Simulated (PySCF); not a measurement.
Correlation energy of Cd (cadmium, neutral)

[Kr] 4d10 5s1 5p1, high-spin 3P determinant (an excited configuration). All numbers are calculated (PySCF 2.14, a scalar-relativistic core potential, in cc-pwCVTZ-PP with ECP28MDF (7s7p6d3f2g, 97 functions)). Frozen: 4s2 4p6; 12 electrons correlated.

```
  level  correlation energy (mhartree)
   CCSD                        -401.95
    (T)                         -13.07
CCSD(T)                        -415.02
```

Diagnostics: T1 = 0.012, D1 = 0.0531, largest double amplitude 0.027.

Cost of the coupled-cluster step: about 2.1 core-minutes, for 12 correlated electrons.

The basis was made for the ground configuration and has no added diffuse functions, which can raise the energy of the promoted electron.
